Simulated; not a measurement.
Consider the ligand exchange at the Si–N bond: `BN(C)[SiH2]F` + `O[SiH2][SiH3]` → `F[SiH2]O[SiH2][SiH3]` + `BNC`.

Computed with an electronic-structure code on PBE0-D4/def2-TZVP structures; ΔE is electronic, products minus reactants. CBS: MP2 limit from def2 TZ/QZ plus the TZ coupled-cluster correction, frozen cores. DFT in def2-TZVPP. B3LYP here is the variant with VWN-RPA as its local correlation; programs differ in this. One conformer a species, not always the lowest.

`BN(C)[SiH2]F`:

Z-matrix (Å, degrees):
```
C
N 1 1.462
H 1 1.094 2 111.0
H 1 1.090 2 109.6 3 119.9
H 1 1.093 2 111.0 3 -120.2
Si 2 1.733 1 117.0 3 56.0
B 2 1.399 1 121.9 3 -123.6
F 6 1.599 2 109.4 1 64.4
H 6 1.482 2 109.4 1 -51.0
H 6 1.474 2 109.7 1 -176.2
H 7 1.197 2 119.1 1 -179.1
H 7 1.198 2 119.4 1 1.2
```

`O[SiH2][SiH3]`:

Z-matrix (Å, degrees):
```
Si
Si 1 2.347
O 1 1.654 2 112.4
H 1 1.484 2 110.6 3 117.6
H 1 1.493 2 108.5 3 -123.5
H 2 1.489 1 110.0 3 177.8
H 2 1.491 1 110.1 3 58.6
H 2 1.488 1 111.4 3 -61.5
H 3 0.958 1 117.6 2 -58.8
```

`F[SiH2]O[SiH2][SiH3]`:

Z-matrix (Å, degrees):
```
Si
O 1 1.617
F 1 1.594 2 109.7
H 1 1.481 2 110.3 3 -117.5
H 1 1.476 2 108.8 3 117.6
Si 2 1.648 1 146.3 3 74.5
Si 6 2.346 2 111.3 1 26.3
H 6 1.487 2 108.9 1 -95.3
H 6 1.486 2 107.6 1 147.3
H 7 1.488 6 109.0 2 -179.2
H 7 1.488 6 110.5 2 -59.5
H 7 1.488 6 110.8 2 61.0
```

`BNC`:

```xyz
9

B    -1.019   -0.418   -0.877
N    -0.117   -0.483    0.168
C     0.816    0.541    0.576
H    -1.064    0.578   -1.542
H    -1.729   -1.359   -1.087
H    -0.076   -1.320    0.730
H     0.703    1.404   -0.081
H     0.634    0.865    1.605
H     1.851    0.192    0.509
```

CCSD(T)/CBS gives -77.0 kJ/mol.

(1) Another level gave -78.5 kJ/mol. Which?
A. PBE-D4/def2-TZVPP
B. HF/def2-TZVPP
C. SCS-MP2/def2-TZVPP
D. B3LYP/def2-TZVPP

Largest T1 diagnostic among the species: 0.012.

## Answers

(1) C. SCS-MP2/def2-TZVPP -78.5, B3LYP -83.2, PBE-D4 -72.7, HF/def2-TZVPP -92.4 kJ/mol.

In def2-TZVPP, CCSD(T) changes the Hartree–Fock value by +15.6 kJ/mol (the triples alone add +2.6 kJ/mol) and MP2 changes it by +17.3 kJ/mol.

CCSD(T)/CBS has its own doubt, a few kJ/mol and more with outer-core shells, so smaller differences from it don't rank the levels.

Wall times of runs on species here (9 to 12 atoms): PBE-D4/def2-TZVPP single point (4 runs), 0.9 to 2.6 s each on 2 to 4 threads; PBE0-D4/def2-TZVPP single point (4 runs), 0.85 to 2.9 s each on 2 to 4 threads; PBE0-D4/def2-TZVP relaxation (4 runs), 4.7 to 47 s each on 2 to 4 threads; CCSD(T)/def2-TZVPP single point (4 runs), 2.4 s to 2.9 min each on 2 to 4 threads, plus one NVIDIA H100 GPU for one of the runs; PBE0-D4/def2-TZVP vibrational analysis (2 runs), 28 to 80 s each on 2 to 4 threads. They ran on various AMD EPYC, Arm Neoverse and Intel Xeon processors. The hosts and some GPUs were shared with other jobs. The program was a development build.
